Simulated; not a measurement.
The krypton ion Kr9+, 27 electrons, occupied as [Ar] 3d7 4s2 (not the ground configuration). All-electron calculation, Dirac Kohn-Sham, SOGGA, spin-unpolarised, spherical densities, finite nucleus; open shells fill j = l - 1/2 first; Fermi nuclear charge, rms radius 4.1884 fm. Program: a radial shooting solver on a logarithmic mesh with Libxc functionals.

Normalised radial functions P(r) = r R(r) (large component), r in bohr:

r           3s1/2    4s1/2    4p3/2
0.002624   0.1489   0.0694   0.0018
0.002982   0.1662   0.0775   0.0023
0.003389   0.1852   0.0863   0.0029
0.003852   0.2058   0.0959   0.0037
0.004343   0.2268   0.1057   0.0047
0.004936   0.2508   0.1169   0.0059
0.00561    0.2764   0.1288   0.0076
0.006377   0.3035   0.1414   0.0096
0.007247   0.3318   0.1546   0.0122
0.008237   0.3608   0.1681   0.0154
0.009287   0.3882   0.1809   0.0192
0.01056    0.4170   0.1942   0.0242
0.012      0.4442   0.2069   0.0304
0.01363    0.4686   0.2182   0.0380
0.0155     0.4887   0.2274   0.0474
0.01761    0.5025   0.2337   0.0588
0.01986    0.5077   0.2361   0.0716
0.02257    0.5028   0.2336   0.0879
0.02565    0.4842   0.2247   0.1071
0.02916    0.4493   0.2081   0.1295
0.03314    0.3953   0.1825   0.1552
0.03736    0.3252   0.1495   0.1822
0.04246    0.2285   0.1038   0.2137
0.04826    0.1087   0.0475   0.2473
0.05485   -0.0323  -0.0187   0.2815
0.06234   -0.1903  -0.0926   0.3146
0.07085   -0.3580  -0.1708   0.3438
0.07989   -0.5146  -0.2432   0.3645
0.0908    -0.6673  -0.3129   0.3755
0.1032    -0.7887  -0.3666   0.3706
0.1173    -0.8598  -0.3951   0.3450
0.1333    -0.8623  -0.3894   0.2946
0.1515    -0.7813  -0.3425   0.2168
0.1708    -0.6218  -0.2577   0.1189
0.1942    -0.3644  -0.1259  -0.0089
0.2207    -0.0307   0.0398  -0.1530
0.2508     0.3519   0.2224  -0.3008
0.285      0.7444   0.3978  -0.4352
0.3214     1.0811   0.5301  -0.5314
0.3653     1.3643   0.6090  -0.5829
0.4151     1.5349   0.6003  -0.5651
0.4718     1.5749   0.4912  -0.4680
0.5363     1.4883   0.2847  -0.2923
0.6095     1.2998   0.0020  -0.0510
0.6872     1.0655  -0.2993   0.2124
0.781      0.7959  -0.6143   0.5000
0.8877     0.5449  -0.8743   0.7556
1.009      0.3396  -1.0387   0.9420
1.147      0.1909  -1.0847   1.0320
1.303      0.0956  -1.0130   1.0143
1.469      0.0444  -0.8615   0.9093
1.67       0.0170  -0.6524   0.7327
1.898      0.0056  -0.4414   0.5314
2.157      0.0015  -0.2642   0.3437
2.452      0.0003  -0.1378   0.1955
2.787      0.0001  -0.0618   0.0965
3.142      0.0000  -0.0250   0.0431
3.571      0.0000  -0.0079   0.0154
4.059      0.0000  -0.0020   0.0045

3s1/2: eigenvalue -466.27 eV, 2 radial nodes at r = 0.0533, 0.223 bohr, <r> = 0.514 bohr, 90 % of the charge inside 0.759 bohr. 4s1/2: eigenvalue -167.34 eV, 3 radial nodes at r = 0.0530, 0.214, 0.610 bohr, <r> = 1.20 bohr, 90 % of the charge inside 1.71 bohr. 4p3/2 (empty): eigenvalue -145.50 eV, 2 radial nodes at r = 0.193, 0.624 bohr, <r> = 1.28 bohr, 90 % of the charge inside 1.83 bohr.

Time and hardware: the calculation behind this took 0.13 s of wall time on one thread (processor not recorded).
